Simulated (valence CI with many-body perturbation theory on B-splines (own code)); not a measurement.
E1 transitions of Hs V

Computed by valence CI with perturbative core correlation (CI+MBPT): four valence electrons over a frozen Dirac-Fock core [Rn] 5f14, a basis of 7 s, 7 p, 8 d, 6 f, 4 g, 1 h functions for each j, with the one-electron correlation potential Σ1, the two-electron term Σ2, the three-electron term Σ3, Breit, model QED; selected CI, second order for the rest (own B-spline code, finite nucleus).

No measured levels were compared; by estimate terms of the open shell hold to 2 to 4 % of their energy, and close levels can change places; different configurations can be misplaced against each other by 1,000 to 8,000 cm⁻¹. Among the levels kept, up to 330 cm⁻¹ of a level comes from second order outside the variational space, and about a tenth of that is noise between levels of different J, which matters for small intervals.

Lines 151 to 200 of 573 in falling wavelength, among levels below 24.251 eV, chosen from the strongest by gf and those to the six lowest levels. Wavelengths and rates use the calculated energies, so an error of 2000 cm⁻¹ moves a line at 93.45 nm by 1.9 % and its rate by three times that or more. Electric multipoles are in the length gauge, E1 and E2 with the static RPA response of the core. Weak lines are less certain than strong ones. Lines between different terms over intervals too small for the method are left out, as are lines whose strength nearly cancels. Where a level lies close to another of its J and parity, the split of strength between their lines is uncertain. The highest levels of a list are the least certain.

Levels are named by their leading jj configuration (3d3/2^4 stands for four electrons in 3d with j = 3/2), which in mixed levels can hold well under half, so a name can repeat and another be missing. Letters in brackets count levels of one name in rising energy.

| λ vac (nm) | Upper | Lower | A (s⁻¹) | S (a.u.) with core polarisation | S without |
| --- | --- | --- | --- | --- | --- |
| 93.45 | (6d3/2^2 7s 7p1/2) J=2 [b] | (6d3/2^3 7s) J=2 | 8.25e+08 | 1.66e+00 | 2.26e+00 |
| 93.40 | (6d3/2 6d5/2 7s 7p1/2) J=4 [b] | (6d3/2^2 6d5/2^2) J=4 [b] | 4.23e+08 | 1.53e+00 | 2.09e+00 |
| 93.30 | (6d3/2 6d5/2 7s 7p1/2) J=5 | (6d3/2^2 6d5/2 7s) J=5 | 6.01e+08 | 2.65e+00 | 3.67e+00 |
| 93.24 | (6d3/2 6d5/2 7s 7p1/2) J=2 [a] | (6d3/2^2 6d5/2 7s) J=3 [a] | 3.21e+08 | 6.41e-01 | 8.54e-01 |
| 92.90 | (6d3/2 6d5/2^2 7p3/2) J=3 [e] | (6d3/2 6d5/2^2 7s) J=2 [b] | 4.81e+08 | 1.33e+00 | 1.72e+00 |
| 92.87 | (6d5/2^3 7p1/2) J=4 | (6d3/2 6d5/2^3) J=3 [a] | 2.71e+08 | 9.64e-01 | 1.27e+00 |
| 92.81 | (6d3/2^2 6d5/2 7p1/2) J=3 [c] | (6d3/2^3 7s) J=2 | 3.97e+08 | 1.10e+00 | 1.45e+00 |
| 92.79 | (6d3/2 6d5/2^2 7p3/2) J=4 [e] | (6d3/2 6d5/2^2 7s) J=3 [c] | 3.51e+08 | 1.24e+00 | 1.52e+00 |
| 92.62 | (6d3/2 6d5/2^2 7p3/2) J=3 [d] | (6d3/2 6d5/2^2 7s) J=3 [b] | 4.61e+08 | 1.26e+00 | 1.62e+00 |
| 92.59 | (6d5/2^3 7p1/2) J=2 | (6d3/2 6d5/2^3) J=3 [b] | 6.10e+08 | 1.19e+00 | 1.62e+00 |
| 92.58 | (6d3/2 6d5/2^2 7p3/2) J=2 [d] | (6d3/2 6d5/2^2 7s) J=2 [b] | 5.66e+08 | 1.11e+00 | 1.40e+00 |
| 92.55 | (6d3/2 6d5/2 7s 7p1/2) J=4 [c] | (6d3/2^2 6d5/2 7s) J=5 | 4.34e+08 | 1.53e+00 | 2.12e+00 |
| 92.39 | (6d3/2^2 6d5/2 7p3/2) J=5 [b] | (6d3/2^2 6d5/2 7s) J=4 [b] | 5.91e+08 | 2.53e+00 | 3.08e+00 |
| 92.31 | (6d3/2^2 6d5/2 7p3/2) J=4 [c] | (6d3/2^2 6d5/2 7s) J=3 [b] | 8.71e+08 | 3.04e+00 | 3.77e+00 |
| 92.31 | (6d3/2 6d5/2 7s 7p1/2) J=4 [d] | (6d3/2^2 6d5/2 7s) J=4 [b] | 1.13e+09 | 3.94e+00 | 5.29e+00 |
| 92.26 | (6d3/2^2 7s 7p1/2) J=1 [a] | (6d3/2^3 7s) J=1 | 9.17e+08 | 1.07e+00 | 1.46e+00 |
| 92.22 | (6d3/2^2 6d5/2 7p3/2) J=3 [e] | (6d3/2^2 6d5/2 7s) J=4 [b] | 4.20e+08 | 1.14e+00 | 1.45e+00 |
| 92.14 | (6d3/2 6d5/2^2 7p1/2) J=5 [b] | (6d3/2^2 6d5/2^2) J=5 | 7.48e+08 | 3.18e+00 | 4.29e+00 |
| 92.10 | (6d5/2^2 7s 7p1/2) J=3 | (6d3/2 6d5/2^3) J=4 [b] | 5.20e+08 | 1.40e+00 | 1.87e+00 |
| 91.96 | (6d5/2^2 7s 7p1/2) J=4 [a] | (6d3/2 6d5/2^2 7s) J=5 [a] | 2.20e+08 | 7.59e-01 | 1.07e+00 |
| 91.89 | (6d3/2 6d5/2^2 7p3/2) J=3 [e] | (6d3/2^2 6d5/2 7s) J=2 [c] | 4.28e+08 | 1.15e+00 | 1.41e+00 |
| 91.80 | (6d3/2^2 6d5/2 7p3/2) J=3 [f] | (6d3/2^2 7s^2) J=2 | 7.63e+08 | 2.04e+00 | 2.55e+00 |
| 91.72 | (6d3/2^2 6d5/2 7p1/2) J=2 [c] | (6d3/2^3 6d5/2) J=3 | 2.64e+08 | 5.03e-01 | 7.05e-01 |
| 91.56 | (6d3/2 6d5/2^2 7p3/2) J=3 [f] | (6d3/2 6d5/2^2 7s) J=2 [b] | 7.23e+08 | 1.92e+00 | 2.46e+00 |
| 91.55 | (6d3/2^2 7s 7p1/2) J=3 | (6d3/2^3 6d5/2) J=2 | 9.38e+07 | 2.49e-01 | 3.34e-01 |
| 91.36 | (6d3/2 6d5/2^2 7p3/2) J=2 [e] | (6d3/2 6d5/2^2 7s) J=2 [b] | 2.89e+08 | 5.44e-01 | 6.88e-01 |
| 91.34 | (6d3/2^2 6d5/2 7p3/2) J=3 [c] | (6d3/2^2 6d5/2 7s) J=2 [b] | 6.76e+08 | 1.78e+00 | 2.28e+00 |
| 91.33 | (6d5/2^2 7s 7p1/2) J=3 | (6d3/2 6d5/2^2 7s) J=4 [c] | 5.25e+08 | 1.38e+00 | 1.85e+00 |
| 91.30 | (6d3/2 6d5/2^2 7p1/2) J=3 [d] | (6d3/2^2 6d5/2^2) J=2 [b] | 3.14e+08 | 8.26e-01 | 1.08e+00 |
| 91.22 | (6d5/2^2 7s 7p1/2) J=4 [b] | (6d3/2 6d5/2^2 7s) J=4 [c] | 9.55e+08 | 3.22e+00 | 4.30e+00 |
| 91.17 | (6d3/2^2 6d5/2 7p3/2) J=1 [b] | (6d3/2^2 6d5/2^2) J=2 [c] | 8.61e+08 | 9.65e-01 | 1.30e+00 |
| 91.16 | (6d3/2 6d5/2^2 7p3/2) J=5 [d] | (6d3/2 6d5/2^2 7s) J=5 [b] | 7.70e+08 | 3.17e+00 | 3.98e+00 |
| 91.09 | (6d3/2 6d5/2^2 7p1/2) J=3 [c] | (6d3/2^2 6d5/2 7s) J=3 [a] | 5.31e+08 | 1.39e+00 | 1.86e+00 |
| 91.04 | (6d3/2^2 6d5/2 7p3/2) J=4 [a] | (6d3/2^2 6d5/2 7s) J=5 | 2.75e+08 | 9.23e-01 | 1.25e+00 |
| 91.03 | (6d3/2 6d5/2^2 7p3/2) J=4 [e] | (6d3/2 6d5/2^2 7s) J=5 [b] | 3.58e+08 | 1.20e+00 | 1.55e+00 |
| 90.95 | (6d5/2^3 7p1/2) J=3 | (6d3/2 6d5/2^2 7s) J=4 [a] | 2.47e+08 | 6.41e-01 | 8.97e-01 |
| 90.88 | (6d3/2^2 6d5/2 7p3/2) J=2 [e] | (6d3/2^2 6d5/2 7s) J=3 [b] | 1.19e+09 | 2.21e+00 | 2.88e+00 |
| 90.84 | (6d3/2 6d5/2^2 7p3/2) J=3 [c] | (6d3/2 6d5/2^2 7s) J=2 [a] | 4.30e+08 | 1.11e+00 | 1.39e+00 |
| 90.79 | (6d3/2 6d5/2 7s 7p1/2) J=2 [d] | (6d3/2^2 6d5/2 7s) J=2 [b] | 3.78e+08 | 6.98e-01 | 8.91e-01 |
| 90.71 | (6d3/2 6d5/2^2 7p1/2) J=3 [d] | (6d3/2^2 6d5/2^2) J=4 [b] | 6.01e+08 | 1.55e+00 | 2.14e+00 |
| 90.64 | (6d5/2^2 7s 7p1/2) J=4 [a] | (6d3/2 6d5/2^2 7s) J=4 [a] | 3.65e+08 | 1.21e+00 | 1.63e+00 |
| 90.58 | (6d3/2 6d5/2^2 7p3/2) J=3 [f] | (6d3/2^2 6d5/2 7s) J=2 [c] | 4.34e+08 | 1.11e+00 | 1.36e+00 |
| 90.53 | (6d3/2^2 6d5/2 7p3/2) J=3 [e] | (6d3/2^2 6d5/2 7s) J=3 [b] | 7.87e+08 | 2.02e+00 | 2.55e+00 |
| 90.47 | (6d3/2 6d5/2^2 7p3/2) J=4 [f] | (6d3/2 6d5/2^2 7s) J=3 [c] | 5.53e+08 | 1.82e+00 | 2.24e+00 |
| 90.45 | (6d3/2 6d5/2^2 7p3/2) J=4 [e] | (6d3/2 6d5/2^2 7s) J=3 [b] | 5.45e+08 | 1.79e+00 | 2.28e+00 |
| 90.43 | (6d3/2 6d5/2 7s 7p1/2) J=4 [b] | (6d3/2^2 6d5/2^2) J=5 | 1.97e+08 | 6.47e-01 | 8.95e-01 |
| 90.43 | (6d5/2^3 7p1/2) J=4 | (6d3/2^2 6d5/2^2) J=4 [c] | 2.60e+08 | 8.53e-01 | 1.13e+00 |
| 90.37 | (6d3/2 6d5/2^2 7p3/2) J=3 [a] | (6d3/2 6d5/2^3) J=3 [c] | 6.59e+08 | 1.68e+00 | 2.09e+00 |
| 90.21 | (6d3/2 6d5/2^2 7p1/2) J=2 [b] | (6d3/2^2 6d5/2^2) J=2 [a] | 7.10e+08 | 1.29e+00 | 1.73e+00 |
| 90.15 | (6d3/2 6d5/2 7s 7p3/2) J=5 | (6d3/2 6d5/2^2 7s) J=5 [b] | 2.12e+08 | 8.42e-01 | 1.06e+00 |

Timing: the calculation behind this needed 12 min of wall time on one thread of Arm Neoverse N1. The host was shared, so the time is rough.
